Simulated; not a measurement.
Reaction (ligand exchange at the Si–S bond): `BS[SiH3]` + `NC(N)O` → `NC(O)N[SiH3]` + `BS`

Program: an electronic-structure code. Geometries: PBE0-D4/def2-TZVP. ΔE: electronic, gas phase. CCSD(T)/CBS adds triple-zeta CCSD(T) − MP2 to the extrapolated MP2 energy (def2 sets, frozen cores). This one scheme is used for every species. DFT in def2-TZVPP. Each species was taken in one conformer, which may not be the lowest.

Q: Is it downhill or uphill in electronic energy at CCSD(T)/CBS, and by how much? (An estimate is asked.)

A: Computed: Nearly level: ΔE = +0.03 eV.

Q: What do these levels give: revPBE-D4, B97M-V, PBE0-D4, ωB97X-V, HF/def2-QZVPP, MP2/CBS(def2)? (An estimate is asked.)

A: the program gave: revPBE-D4 0.07, B97M-V 0.02, PBE0-D4 0.07, ωB97X-V 0.00, HF/def2-QZVPP -0.04, MP2/CBS(def2) 0.06 eV.

Largest T1 diagnostic among the species: 0.015.

At CCSD(T), def2-SVP lies −0.12 eV from the extrapolated value and def2-TZVPP −0.04 eV. Leaving LDA and LC-ωPBE aside and taking each functional with its dispersion term where it has one, the values, not all of them listed here, spread over 0.13 eV, from CAM-B3LYP-D4 to PBE-D4. LDA lies −0.07 eV from PBE without D4.

Wall times of runs on species here (5 to 13 atoms): revPBE-D4/def2-TZVPP single point (4 runs), 0.55 to 2.4 s each; PBE0-D4/def2-TZVP vibrational analysis (4 runs), 8 s to 3.2 min each. They ran on 2 to 4 threads of various AMD EPYC and Arm Neoverse processors (where recorded). Some hosts were shared with other jobs. The program was a development build.
